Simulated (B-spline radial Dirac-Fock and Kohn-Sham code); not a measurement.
# Binding energies of Bh⁷⁺

System: Bh⁷⁺, [Rn] 5f14 (predicted ground configuration); nuclear rms radius 5.9733 fm (A = 270).

Model: Dirac-Fock ΔSCF + Breit + QED. Program: a B-spline atomic structure program. Electron correlation is not included. Energies are counted from the vacuum level.

All terms are in eV, carry their sign (relaxation lowers the binding energy) and add up to the binding energy; ⟨r⟩ is the mean radius of the orbital in the initial state.

| subshell | −ε (Koopmans) | relaxation | Gaunt | retardation | QED | binding energy | ⟨r⟩ (bohr) |
| --- | --- | --- | --- | --- | --- | --- | --- |
| 1s | 170328.6 | -121.05 | -917.25 | 89.09 | -444.95 | 168934.4 | 0.011 |
| 2s | 34142.2 | -71.40 | -122.74 | 10.28 | -82.00 | 33876.4 | 0.044 |
| 2p1/2 | 33111.3 | -78.78 | -203.26 | 15.94 | -13.98 | 32831.2 | 0.035 |
| 2p3/2 | 24714.4 | -68.48 | -115.53 | 30.20 | -12.05 | 24548.6 | 0.047 |
| 3s | 9189.5 | -40.97 | -26.29 | 2.41 | -18.84 | 9105.8 | 0.116 |
| 3p1/2 | 8708.6 | -43.11 | -42.37 | 2.56 | -3.76 | 8621.9 | 0.108 |
| 3p3/2 | 6684.3 | -37.47 | -23.46 | 6.47 | -3.51 | 6626.3 | 0.130 |
| 3d3/2 | 5948.5 | -41.87 | -18.32 | 1.94 | 1.10 | 5891.3 | 0.111 |
| 3d5/2 | 5585.3 | -40.20 | -13.03 | 2.10 | 0.28 | 5534.4 | 0.117 |
| 4s | 2666.3 | -19.93 | -6.69 | 0.62 | -5.27 | 2635.1 | 0.249 |
| 4p1/2 | 2436.5 | -20.34 | -10.80 | 0.60 | -0.93 | 2405.0 | 0.245 |
| 4p3/2 | 1865.0 | -17.35 | -5.34 | 1.67 | -0.91 | 1843.0 | 0.285 |
| 4d3/2 | 1508.0 | -18.00 | -3.44 | 0.30 | 0.34 | 1487.2 | 0.277 |
| 4d5/2 | 1410.8 | -17.21 | -2.10 | 0.36 | 0.13 | 1392.0 | 0.289 |
| 4f5/2 | 941.9 | -18.69 | -0.40 | -0.12 | 0.37 | 923.0 | 0.269 |
| 4f7/2 | 914.2 | -18.26 | 0.22 | -0.10 | 0.27 | 896.3 | 0.274 |
| 5s | 739.6 | -7.98 | -1.70 | 0.15 | -1.47 | 728.6 | 0.501 |
| 5p1/2 | 638.6 | -7.72 | -2.69 | 0.13 | -0.22 | 628.1 | 0.512 |
| 5p3/2 | 483.2 | -5.95 | -1.17 | 0.42 | -0.21 | 476.3 | 0.593 |
| 5d3/2 | 334.3 | -5.27 | -0.55 | 0.04 | 0.11 | 328.6 | 0.637 |
| 5d5/2 | 311.1 | -4.83 | -0.25 | 0.06 | 0.05 | 306.2 | 0.663 |
| 5f5/2 | 136.9 | -3.38 | 0.14 | -0.04 | 0.08 | 133.7 | 0.804 |
| 5f7/2 | 132.6 | -3.18 | 0.24 | -0.04 | 0.06 | 129.7 | 0.823 |
| 6s | 198.3 | -1.31 | -0.36 | 0.02 | -0.35 | 196.3 | 1.051 |
| 6p1/2 | 161.1 | -1.18 | -0.53 | 0.01 | -0.04 | 159.4 | 1.122 |
| 6p3/2 | 128.5 | -0.67 | -0.20 | 0.08 | -0.03 | 127.7 | 1.323 |

For the deepest level, K (1s), the Breit terms make up -0.490 % of the binding energy, QED -0.263 % and orbital relaxation -0.072 %.

Spin-orbit splittings: 2p 8282.6 eV, 3p 1995.6 eV, 3d 356.9 eV, 4p 562.0 eV, 4d 95.16 eV, 4f 26.70 eV, 5p 151.8 eV, 5d 22.41 eV.

Going to the tabulated ground configuration of the next ion removes an electron from O7 (5f7/2), computed at 129.7 eV. NIST lists 134 ± 2.1 eV as the ionisation energy of this species (theoretical), +4.34 eV from the computed value.
